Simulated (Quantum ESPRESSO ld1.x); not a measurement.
Results of a calculation; reference values are marked as such.
All-electron atom: the palladium ion Pd5+ in [Kr] 4d5. Level of theory: scalar-relativistic Kohn-Sham, relativistic LDA (MacDonald-Vosko exchange, VWN5 correlation), spin-unpolarised, spherical densities, point nucleus (ld1.x of Quantum ESPRESSO 7.5).

Unscreened Slater integrals over Kohn-Sham orbitals (eV).

integral,value
"F0(4d,4d)",20.375
"F2(4d,4d)",10.390
"F4(4d,4d)",6.8892
"F0(4d,4p)",22.119
"F2(4d,4p)",11.195
"G1(4d,4p)",14.178
"G3(4d,4p)",8.7531
"F0(4d,4s)",22.777
"G2(4d,4s)",10.618
"F0(4d,3d)",27.193
"F2(4d,3d)",5.6713
"F4(4d,3d)",2.5496
"G0(4d,3d)",1.8394
"G2(4d,3d)",2.1295
"G4(4d,3d)",1.6195
"F0(4d,3p)",26.917
"F2(4d,3p)",5.6728
"G1(4d,3p)",1.2475
"G3(4d,3p)",1.2703
"F0(4p,4p)",24.436
"F2(4p,4p)",12.862
"F0(4p,4s)",25.347
"G1(4p,4s)",17.251
"F0(4p,3d)",31.569
"F2(4p,3d)",7.6247
"G1(4p,3d)",2.4484
"G3(4p,3d)",2.3887
"F0(4p,3p)",31.336
"F2(4p,3p)",7.9849
"G0(4p,3p)",2.0507
"G2(4p,3p)",2.4461
"F0(4s,4s)",26.386
"F0(4s,3d)",33.600
"G2(4s,3d)",2.7897
"F0(4s,3p)",33.340
"G1(4s,3p)",2.7688
"F0(3d,3d)",69.204
"F2(3d,3d)",34.376
"F4(3d,3d)",21.906
"F0(3d,3p)",66.285
"F2(3d,3p)",32.026
"G1(3d,3p)",36.959
"G3(3d,3p)",23.656
"F0(3p,3p)",64.604
"F2(3p,3p)",32.521

Derived for the open shells (J is the average intra-shell exchange parameter used in DFT+U). 4d: Racah B = F2/49 - 5 F4/441 = 0.1339 eV, C = 35 F4/441 = 0.5468 eV, C/B = 4.08, F4/F2 = 0.663, J = (F2 + F4)/14 = 1.234 eV.

The run behind this took 1.5 s of wall time on one thread (processor not recorded).
